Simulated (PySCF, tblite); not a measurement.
**Complex of arsenic trifluoride and hydrogen cyanide**

A gas-phase complex of arsenic trifluoride and hydrogen cyanide; neutral, singlet. The structure comes from a short search (6 tight-binding starts) and was relaxed by PBE0-D3(BJ)/def2-SVPD; another way of binding may lie lower. Frequencies by PBE0-D3(BJ)/def2-SVPD show no clear imaginary mode.

Parts: 1 = arsenic trifluoride (F[As](F)F), atoms 1–4; 2 = hydrogen cyanide (C#N), atoms 5–7.

```xyz
7

F    -1.359    0.220    0.193
As    0.121   -0.036   -0.689
F     1.081    1.072    0.251
F     0.591   -1.439    0.247
C    -1.003    3.548   -2.097
N    -0.700    2.483   -1.786
H    -1.286    4.549   -2.382
```
Atoms count from 1 in this order.

```csv
contact,kind (by geometry),distance (Å),angle (°)
F4–As2···N6,pnictogen bond,2.868,170
```

Interaction energies are complex less parts, with the parts frozen as they stand in it; counterpoise-corrected, in kcal/mol (PySCF).

**Question.** How strongly do the parts interact, level by level?

**Answer.** 
```csv
level,interaction,superposition error removed
wB97M-D3(BJ)/def2-SVPD,-4.81,-1.47
PBE0-D3(BJ)/def2-SVPD,-4.97,-1.45
```

**Question.** What holds them together? Decompose the wB97M-D3(BJ)/def2-SVPD energy: frozen parts, their antisymmetrised product, then relaxation.

**Answer.** electrostatic -9.3, Pauli repulsion +8.9, orbital relaxation -4.7, dispersion correction -1.1 kcal/mol, which sum to the value before the counterpoise correction; the Pauli term holds the exchange-correlation of the frozen density too. Of the attraction, 62 % is electrostatic, 31 % is orbital relaxation, 7 % is dispersion correction.

The orbital term holds the superposition error of 1.5 kcal/mol.

The parts were also relaxed and run alone, at the levels used for the complex: shieldings by PBE0/pcSseg-2; core levels by delta-SCF with SCAN, pcX-2 on the ionised atom and pcseg-1 elsewhere, spin-free X2C.

Values alone: F4–As2 bond (Å): 1.737; shielding of As2 (ppm): 1022.5; shielding of N6 (ppm): -49.0; shielding of F4 (ppm): 200.3; F1 1s core level (eV): 692.72; F3 1s core level (eV): 692.72; N6 1s core level (eV): 406.66.

**Question.** What does binding change?

**Answer.** 
```tsv
property	alone	in the complex	change
F4–As2 bond (Å)	1.737	1.750	+0.013
shielding of As2 (ppm)	1022.5	1052.6	+30.1
shielding of N6 (ppm)	-49.0	-35.0	+14.1
shielding of F4 (ppm)	200.3	203.2	+2.9
F1 1s core level (eV)	692.72	691.90	-0.83
F3 1s core level (eV)	692.72	691.89	-0.83
N6 1s core level (eV)	406.66	407.11	+0.45
```

The core-hole state of N6 is spin-contaminated (⟨S²⟩ 0.84 against 0.75 for a pure doublet), so that value and differences from it are less sure.

Shieldings and excitations lack spin-orbit coupling, which matters at and next to atoms heavier than Zn.

The 5 runs behind this took 8.2 min in all, one thread each of Intel Xeon 6975P-C on a shared host, launched as `OMP_NUM_THREADS=1 python cluster_run.py task.json out`.
